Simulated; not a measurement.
Question: Charge is removed step by step from the 4s down level of Cn, starting from [Ar] 3d10 4s(up 1, down 1) 4p6 4d10 4f14 5s2 5p6 5d10 5f14 6s2 6p6 6d10 7s2. Code: a radial shooting solver on a logarithmic mesh with Libxc functionals. Model: non-relativistic Kohn-Sham, PBE, spin-polarised, spherical densities, point nucleus; relativity is left out, which matters for an element this heavy. At the starting occupation the eigenvalue is -2069.9 eV. Estimate the energy to remove one whole electron from this level, the eigenvalue at the end, and how far E(n) bends from a straight line.

Answer: Delta-SCF 2090.6 eV; final eigenvalue -2111.6 eV; the deviation from the straight line is -5.215 eV at 0.5 electron removed, the largest on the grid computed. Slater's transition state (half an electron removed) gives 2090.5 eV. Integrating minus the eigenvalue over the occupation (Janak's theorem) gives 2090.6 eV. The mean slope of the eigenvalue, de/dn, is 41.7 eV per electron.

Cost: 9 timed runs behind this took 0.27 to 0.31 s of wall time each (median 0.28 s), on one thread (processor not recorded).
